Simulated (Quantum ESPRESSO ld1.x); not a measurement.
The run below uses ld1.x (Quantum ESPRESSO 7.5).

```
 &input
    zed=98.0,
    iswitch=1,
    rel=1,
    lsd=1,
    dft='PZ',
    config='[Rn] 5f9 7s1',
    verbosity='high',
    prefix='ld1',
    max_out_wfc=37,
    file_charge='ld1.rho',
 /
```

Command: `OMP_NUM_THREADS=1 ld1.x < ld1.in > ld1.out`

It prints (banner and zero overlaps left out):

```
     Program LD1 v.7.5 starts

     --------------------------- All-electron run ----------------------------

     scalar relativistic calculation

     atomic number is 98.00
     dft =PZ   lsd =1 sic =0 latt =0  beta=0.20 tr2=1.0E-14
     Exchange-correlation= PZ
                           (   1   1   0   0   0   0   0)
     mesh =2149 r(mesh) =  99.38811 a.u. xmin = -8.00 dx = 0.00800
     1 Ry =  13.60569312 eV, c = 137.03599908

     n l     nl                  e(Ry)          e(Ha)          e(eV)
     1 0     1S 1( 1.00)   -9978.022038960   -4989.011019480-135757.9058366
     2 0     2S 1( 1.00)   -1913.497193906    -956.748596953 -26034.4556120
     2 1     2P 1( 3.00)   -1549.544119452    -774.772059726 -21082.6217698
     3 0     3S 1( 1.00)    -493.839448427    -246.919724213  -6719.0279873
     3 1     3P 1( 3.00)    -394.424093004    -197.212046502  -5366.4131697
     4 0     4S 1( 1.00)    -131.412778157     -65.706389078  -1787.9619320
     4 1     4P 1( 3.00)     -99.060669190     -49.530334595  -1347.7890656
     3 2     3D 1( 5.00)    -317.054017784    -158.527008892  -4313.7396694
     5 0     5S 1( 1.00)     -31.228013756     -15.614006878   -424.8787720
     5 1     5P 1( 3.00)     -20.909379811     -10.454689906   -284.4866051
     4 2     4D 1( 5.00)     -69.633438416     -34.816719208   -947.4111942
     6 0     6S 1( 1.00)      -5.691964609      -2.845982304    -77.4431237
     5 2     5D 1( 5.00)     -10.934163217      -5.467081608   -148.7668693
     4 3     4F 1( 7.00)     -39.478095639     -19.739047820   -537.1268543
     6 1     6P 1( 3.00)      -3.226345037      -1.613172519    -43.8966605
     5 3     5F 1( 7.00)      -1.875372027      -0.937686013    -25.5157363
     7 0     7S 1( 1.00)      -1.318611300      -0.659305650    -17.9406207
     1 0     1S 2( 1.00)   -9978.021131862   -4989.010565931-135757.8934949
     2 0     2S 2( 1.00)   -1913.493663252    -956.746831626 -26034.4075750
     2 1     2P 2( 3.00)   -1549.540760812    -774.770380406 -21082.5760732
     3 0     3S 2( 1.00)    -493.791643022    -246.895821511  -6718.3775617
     3 1     3P 2( 3.00)    -394.374057362    -197.187028681  -5365.7324001
     4 0     4S 2( 1.00)    -131.377113358     -65.688556679  -1787.4766877
     4 1     4P 2( 3.00)     -99.027495369     -49.513747684  -1347.3377127
     3 2     3D 2( 5.00)    -317.013119183    -158.506559592  -4313.1832156
     5 0     5S 2( 1.00)     -31.079244464     -15.539622232   -422.8546627
     5 1     5P 2( 3.00)     -20.725960176     -10.362980088   -281.9910538
     4 2     4D 2( 5.00)     -69.596922881     -34.798461440   -946.9143750
     6 0     6S 2( 1.00)      -5.507740796      -2.753870398    -74.9366311
     5 2     5D 2( 5.00)     -10.725028018      -5.362514009   -145.9214399
     4 3     4F 2( 7.00)     -39.427679400     -19.713839700   -536.4409065
     6 1     6P 2( 3.00)      -3.086387256      -1.543193628    -41.9924379
     5 3     5F 2( 2.00)      -1.673487737      -0.836743868    -22.7689606
     7 0     7S 2( 0.00)      -1.233056284      -0.616528142    -16.7765854

     final scf error:  2.4E-15 reached in  36 iterations

     Etot =  -65857.982322 Ry,  -32928.991161 Ha, -896043.497176 eV
     Total magnetization:    6.00 Bohr mag.

     Ekin =   79968.595262 Ry,   39984.297631 Ha, 1088028.166609 eV
     Encl = -168940.568639 Ry,  -84470.284319 Ha,-2298553.532923 eV
     Eh   =   24141.767783 Ry,   12070.883891 Ha,  328465.483901 eV
     Exc  =   -1027.776728 Ry,    -513.888364 Ha,  -13983.614763 eV
```

Run on one thread of a shared host, so times are rough (Intel(R) Xeon(R) Processor @ 2.60GHz): 0.96 s of CPU time, 2.5 s wall, 36 iterations on 2149 mesh points.
